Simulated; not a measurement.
Coupled-cluster diagnostics for (CuSH)2 ring (Cu₂H₂S₂).

Geometry of the singlet (PBE0-D4/def2-SVP):

Cartesian coordinates in Å:
```
Cu -0.682 0.465 -0.922
S 1.503 -0.121 -1.385
Cu 0.416 -1.093 0.406
S -1.788 -0.550 0.833
H 2.076 0.884 -0.680
H -1.525 0.415 1.748
```

Correlated methods freeze 28 core orbitals.

Problem. Estimate the CCSD(T) correlation energy, the shares of MP2 and (T), T1 and the reference's ⟨S²⟩ for: charge 0, singlet, own geometry in def2-TZVP; and the rough time on 4 threads of Arm Neoverse V1 on a shared host.

Solution. 
```
                          state      basis  correlation (eV)  MP2 share (%)  (T) share (%)     T1  ⟨S²⟩ (pure)  wall time
charge 0, singlet, own geometry  def2-TZVP           -32.499          102.9            4.1  0.026  0.00 (0.00)       49 s
```
Customary marks for T1 are 0.02 (closed shells), 0.045 (open shells) and about 0.05 (3d metals). T1 exceeds 0.02 in 1 of 1 rows and 0.045 in 0; the higher it lies, the less the single-reference result can be trusted.
